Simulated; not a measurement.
Consider the ligand exchange at a Zn–O bond: `[CH3][Zn][O]C=N` + `C#CO` → `C#C[O][Zn][CH3]` + `N=CO`.

Calculated with an electronic-structure code (gas phase, PBE0-D4/def2-TZVP geometries, no zero-point term in ΔE). CBS: MP2 limit from def2 TZ/QZ plus the TZ coupled-cluster correction, frozen cores. This one scheme is used for every species. Functionals use def2-TZVPP. Scalar relativity is left out up to krypton. One conformer a species, not always the lowest.

```tsv
level	ΔE (kJ/mol)
r2SCAN-D4	-39.4
PBE0-D4	-39.7
CAM-B3LYP-D4	-39.2
PBE-QIDH	-40.8
PBE0	-40.5
CAM-B3LYP	-39.9
MP2/def2-QZVPP	-39.1
SCS-MP2/def2-QZVPP	-39.0
```

**Question.** What does CCSD(T)/CBS give? (Best estimate.)

**Answer.** The program gave: -36.8 kJ/mol. The listed levels differ from it by -2.6, -2.9, -2.4, -4.0, -3.7, -3.1, -2.3, -2.2 kJ/mol.

Largest T1 diagnostic among the species: 0.016.

At CCSD(T), def2-SVP lies −3.5 kJ/mol from the extrapolated value and def2-TZVPP −0.8 kJ/mol. Leaving LDA and LC-ωPBE aside and taking each functional with its dispersion term where it has one, the values, not all of them listed here, spread over 5.0 kJ/mol, from r2SCAN0-D4 to BLYP-D4.

CCSD(T)/CBS has its own doubt, a few kJ/mol, so smaller differences from it don't rank the levels.

Wall-clock times of runs on species here (5 to 6 atoms): CCSD(T)/def2-SVP single point (2 runs), 0.3 to 0.55 s each; CCSD(T)/def2-QZVPP single point (2 runs), 33 s to 9.2 min each. They ran on 2 to 4 threads of Arm Neoverse V2. The hosts were shared, so the times are rough. The program was a development build.
